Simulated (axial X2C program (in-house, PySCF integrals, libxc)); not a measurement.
# Working with the constants of RgH⁺

A bond curve at the CCSD(T) level, with spin–orbit coupling, was computed with an in-house relativistic program for diatomic molecules (basis Rg dyall-cv3z [14s16p12d8f4g], H dyall-v3z [6s2p1d] (cores contracted in-house)) for the state Ω = 5/2 (⟨Sz⟩ = 0.50, ⟨Lz⟩ = 2.00 at HF). Its fit gives Re = 1.5438 Å, ωe = 2571.7 cm⁻¹, ωexe = 46.6 cm⁻¹ and αe = 1.953e-01 cm⁻¹; the masses are 282.0000 and 1.0078 u. Two-component means X2C with spin–orbit coupling and atomic mean-field Coulomb and Gaunt terms.

Correlated methods: 11 electrons correlated (number of frozen shells: Rg 6 s, 5 p, 3 d, 2 f; H none), 247 virtual spin orbitals or spinors in MP2, 90 natural virtuals in coupled cluster.

(1) Find the reduced mass, Be and the force constant.

(2) Scale the constants to the deuteride (D 2.0141 u) within the Born–Oppenheimer picture.

(3) Estimate De from a Morse curve and compare with the computed well depth of 3.543 eV to Rg+ + H.

(4) A Morse curve ties αe to the other constants (Pekeris). How well does that hold?

(5) Where do the fundamental and the first overtone lie?

The state is a single determinant with fixed occupations, the lowest that a limited PBE0 search found. Dissociation energies refer to the lowest single-determinant-based atoms at the same level and basis. Coupled cluster ran in a truncated set of natural virtual spinors; the MP2 energy of the rest was added. (T) has no such correction and the atoms are truncated less, which lowers De at CCSD(T) by a hundredth of an eV or more.

## Answers

(1) From the CCSD(T) values: μ = 1.0042 u. Be = 16.8576/(μ Re²) = 7.044 cm⁻¹. k = 5.8918×10⁻⁷ μ ωe² = 3.91 mdyn/Å.

(2) ρ = √(μH/μD) = 0.7086; ωe = 1822.4, ωexe = 23.4, Be = 3.537 cm⁻¹; the zero-point energy falls by 369 cm⁻¹.

(3) De(Morse) = ωe²/(4ωexe) = 4.399 eV against 3.543 eV computed, a ratio of 1.24. The extrapolation overshoots: the well softens faster than a Morse curve, or the lowest atomic limit lies below the one to which the curve heads.

(4) αe(Morse) = 6Be²/ωe × (√(ωexe/Be) − 1) = 1.820e-01 cm⁻¹; the CCSD(T) curve gives 1.953e-01 cm⁻¹, a ratio of 0.93.

(5) ν(1←0) = ωe − 2ωexe = 2478.5 cm⁻¹; ν(2←0) = 2ωe − 6ωexe = 4863.8 cm⁻¹.

Cost: the calculation behind this (2 atoms in its input) took 68 s on one thread of Arm Neoverse N1. The host was shared, so the time is rough.
